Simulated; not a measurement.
# Telling isomers of H2NOPSi apart by their spectra

These gas-phase data were calculated for one isomer of H2NOPSi at PBE0-D3(BJ)/def2-SVP (harmonic, unscaled wavenumbers; equilibrium rotational constants with average atomic masses):

- rotational constants: 10.85, 4.809, 3.437 GHz
- all wavenumbers above 1500 cm⁻¹: 3640, 2048

Candidates:

(1) `O=[Si]1NP1`, a singlet
(2) `[NH+]1=[SiH]O[P-]1`, a singlet

**Question.** Which candidate do the data belong to?

**Answer.** Candidate (2). No mode falls between 2250 and 2520 cm⁻¹, where the P–H stretch of (1) would stand.

The same quantities for all candidates:

|  | rotational constants (GHz) | wavenumbers above 1500 cm⁻¹ | E above the lowest, PBE0-D3(BJ)/def2-SVP (kcal/mol) |
| --- | --- | --- | --- |
| (1) | 15.95, 3.047, 2.61 | 3663, 2298 | 13.7 |
| (2) | 10.85, 4.809, 3.437 | 3640, 2048 | 0.0 |

Harmonic stretches to hydrogen usually lie a few per cent above observed fundamentals. Programs: an electronic-structure code.

Timing: 4 timed runs behind this (inputs of 6 atoms) took 54 s to 2.5 min of wall time each, on one thread of AMD EPYC (Zen 3). The hosts were shared, and the program was a development build.
